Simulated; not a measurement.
fac-VBr3(py)3 (C₁₅H₁₅Br₃N₃V) was relaxed with PBE-D4 (def2-SVP) in these states: charge +1 doublet, neutral triplet. The geometries follow in no particular order.

Single mean-field runs in def2-SVP are fitted with def2-universal-jkfit.

A:

```
atom   x (Å)   y (Å)   z (Å)
  V1  -0.503   1.814  -0.587
 Br2  -2.075   3.125   0.738
  N3   0.742   0.237  -1.378
  C4   0.901  -0.961  -0.765
  C5   1.697  -1.981  -1.291
  C6   2.364  -1.763  -2.507
  C7   2.203  -0.524  -3.142
  C8   1.388   0.450  -2.554
  H9   0.365  -1.096   0.185
 H10   1.787  -2.933  -0.748
 H11   2.998  -2.546  -2.950
 H12   2.702  -0.300  -4.096
 H13   1.230   1.436  -3.013
Br14   1.228   3.498  -1.007
 N15  -1.929   0.099  -0.375
 C16  -2.578  -0.185   0.776
 C17  -3.440  -1.278   0.918
 C18  -3.655  -2.121  -0.181
 C19  -2.996  -1.823  -1.382
 C20  -2.146  -0.713  -1.437
 H21  -2.423   0.521   1.604
 H22  -3.941  -1.450   1.881
 H23  -4.333  -2.985  -0.107
 H24  -3.139  -2.437  -2.283
 H25  -1.643  -0.421  -2.371
Br26  -1.509   2.204  -2.796
 N27   0.627   1.379   1.304
 C28   1.965   1.179   1.221
 C29   2.766   0.911   2.335
 C30   2.174   0.853   3.605
 C31   0.797   1.087   3.701
 C32   0.068   1.349   2.535
 H33   2.406   1.280   0.219
 H34   3.847   0.763   2.198
 H35   2.778   0.648   4.502
 H36   0.279   1.084   4.671
 H37  -1.002   1.602   2.578
```

B:

| atom | x (Å) | y (Å) | z (Å) |
| --- | --- | --- | --- |
| V1 | -1.5517 | -1.1653 | -0.5568 |
| Br2 | -3.7415 | -0.3546 | -0.3307 |
| N3 | 0.6149 | -1.5349 | -0.3021 |
| C4 | 1.4714 | -0.5728 | 0.1160 |
| C5 | 2.8407 | -0.7993 | 0.2772 |
| C6 | 3.3553 | -2.0734 | -0.0027 |
| C7 | 2.4715 | -3.0702 | -0.4384 |
| C8 | 1.1137 | -2.7653 | -0.5763 |
| H9 | 1.0391 | 0.4148 | 0.3273 |
| H10 | 3.4884 | 0.0199 | 0.6202 |
| H11 | 4.4284 | -2.2857 | 0.1166 |
| H12 | 2.8205 | -4.0856 | -0.6736 |
| H13 | 0.3917 | -3.5230 | -0.9117 |
| Br14 | -1.4494 | -2.0624 | -2.7246 |
| N15 | -1.1489 | -0.2364 | 1.4337 |
| C16 | -1.4090 | 1.0661 | 1.6892 |
| C17 | -1.1772 | 1.6535 | 2.9367 |
| C18 | -0.6642 | 0.8641 | 3.9750 |
| C19 | -0.3949 | -0.4858 | 3.7135 |
| C20 | -0.6472 | -0.9963 | 2.4366 |
| H21 | -1.8308 | 1.6594 | 0.8682 |
| H22 | -1.4113 | 2.7172 | 3.0847 |
| H23 | -0.4843 | 1.2925 | 4.9724 |
| H24 | 0.0028 | -1.1535 | 4.4909 |
| H25 | -0.4652 | -2.0545 | 2.2016 |
| Br26 | -2.0562 | -3.2603 | 0.4670 |
| N27 | -0.9366 | 0.7751 | -1.6002 |
| C28 | 0.1841 | 0.7746 | -2.3647 |
| C29 | 0.6011 | 1.8804 | -3.1101 |
| C30 | -0.1738 | 3.0483 | -3.0904 |
| C31 | -1.3475 | 3.0480 | -2.3272 |
| C32 | -1.6899 | 1.8993 | -1.6049 |
| H33 | 0.7545 | -0.1623 | -2.4046 |
| H34 | 1.5196 | 1.8105 | -3.7098 |
| H35 | 0.1235 | 3.9340 | -3.6716 |
| H36 | -2.0116 | 3.9234 | -2.2924 |
| H37 | -2.6299 | 1.8606 | -1.0340 |

Problem. Judge from the bond lengths which geometry belongs to which state (an estimate).

Solution. A is the neutral triplet (V1–Br14 2.451 Å, V1–Br2 2.439 Å, V1–Br26 2.458 Å); B is the charge +1 doublet (V1–Br14 2.348 Å, V1–Br2 2.346 Å, V1–Br26 2.386 Å).

The name describes the triplet; other states may take another shape.

Timing: of two timed runs behind this (PBE-D4/def2-SVP relaxation; inputs of 37 atoms), the shorter took 62 s of wall time and the longer 2.4 min, on one NVIDIA H100 GPU, with 2 threads of AMD EPYC 7R13. Launch command: `dft run in.yaml --threads 2 --pin off --events-out ev --progress --plain --max-ram 32768MiB --backend cuda --devices 0, --max-vram 18GiB`. The hosts and some GPUs were shared, and the program was a development build.
